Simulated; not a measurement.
Someone proposes this structure and relaxes it. Al2(mu-OH)2F4 (intended: bonds 4 Al–F, 4 Al–O, 2 H–O), every atom displaced at random, sigma 0.10 A; pre-relaxed with GFN2-xTB. The geometry shown is the pre-relaxed one.

```xyz
10

Al    -0.2198     0.9705    -0.8824
Al     0.2196    -0.9708     0.8821
O     -1.1404     0.1245     0.4206
H     -2.0321     0.2227     0.7514
F      0.1093     2.5132    -0.4459
F     -0.8062     0.5681    -2.3566
O      1.1406    -0.1245    -0.4205
H      2.0330    -0.2214    -0.7498
F      0.8060    -0.5693     2.3566
F     -0.1099    -2.5132     0.4445
```
Charge 0, spin multiplicity 1.

Level of theory: PBE/def2-SVP, restricted.

After 6 energy evaluations the energy has fallen by 5.86 kcal/mol and the intended bonds are there. The end point (D2h): first-order saddle, 139i cm⁻¹. The lowest imaginary mode moves mainly H4, H8. The symmetry of the start probably held the run here.
Pushed off the saddle, the structure relaxes by a further 0.16 kcal/mol and now the bonds are those of the previous point (now against before: another conformation, F–Al–O–H torsions 39/99° against 68/69°). The end point (C2h): minimum.

Final geometry:
```xyz
10

Al    -0.2317     1.0247    -0.9314
Al     0.2318    -1.0247     0.9314
O     -1.1341     0.1091     0.4022
H     -1.8690     0.4372     0.9459
F     -0.0101     2.6287    -0.5173
F     -0.7369     0.6750    -2.4858
O      1.1342    -0.1091    -0.4022
H      1.8689    -0.4373    -0.9460
F      0.7370    -0.6750     2.4858
F      0.0102    -2.6287     0.5173
```

Bonds are judged by distance (1.2 times the sum of covalent radii, 1.32 for bridging hydrogen, 1.5 where pieces are held stiffly; atoms across a flat four-ring of two O, N, S or halogen bridges, and doubly bridged s-block atoms, are not joined).
